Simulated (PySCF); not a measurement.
## Polarisability and C₆ of Fm⁸³⁺ (fermium, charge +83)

[Ne] 3s2 3p5, 2P determinant. All numbers are calculated (PySCF 2.14, no relativity, point nucleus, in an uncontracted even-tempered set (16 s from 31 bohr⁻², ratio 2.5; 10 p from 40 bohr⁻², ratio 2.5; 4 d from 160 bohr⁻², ratio 2.7; 4 f from 240 bohr⁻², ratio 2.7)). Coupled (time-dependent) response in atomic units; α is the mean over directions.

```json
{"method": "UHF", "mean α (bohr³)": "0.0007625", "α xx, yy, zz": "0.001593, 0.0003472, 0.0003472", "C₆ (like pair)": "1.024e-05", "S(−4)": "5.177e-06"}
{"method": "PBE0", "mean α (bohr³)": "0.0007729", "α xx, yy, zz": "0.001618, 0.0003502, 0.0003502", "C₆ (like pair)": "1.014e-05", "S(−4)": "6.128e-06"}
```

S(−4) is the Cauchy moment in α(ω) = α(0) + S(−4) ω² + …

Spin-orbit coupling is absent.

α(iu) at PBE0:

| u (hartree) | α(iu) (bohr³) |
| --- | --- |
| 0 | 0.0007728 |
| 2.00 | 0.0007496 |
| 4.00 | 0.0006923 |
| 8.00 | 0.0005616 |
| 12.0 | 0.0004669 |
| 16.0 | 0.0004045 |
| 20.0 | 0.0003602 |
| 30.0 | 0.0002844 |
| 40.0 | 0.0002320 |
| 60.0 | 0.0001645 |
| 100 | 0.0001030 |

A single London oscillator, α(iu) = α/(1 + u²/ω²), gives C₆ = (3/4) ω α². Matching the computed C₆ needs ω = 4 × 1.014e-05 / (3 × 0.0007729²) = 22.6 hartree.

For an ion, C₆ is the dispersion term alone; charge-induced terms of lower order in 1/R come first.

The components differ because the open shell of this determinant is not spherical; for a pure term their mean is the scalar polarisability.

A non-relativistic calculation at this Z misses sizeable relativistic shifts. Spin-orbit coupling, absent here, splits the open shell strongly.
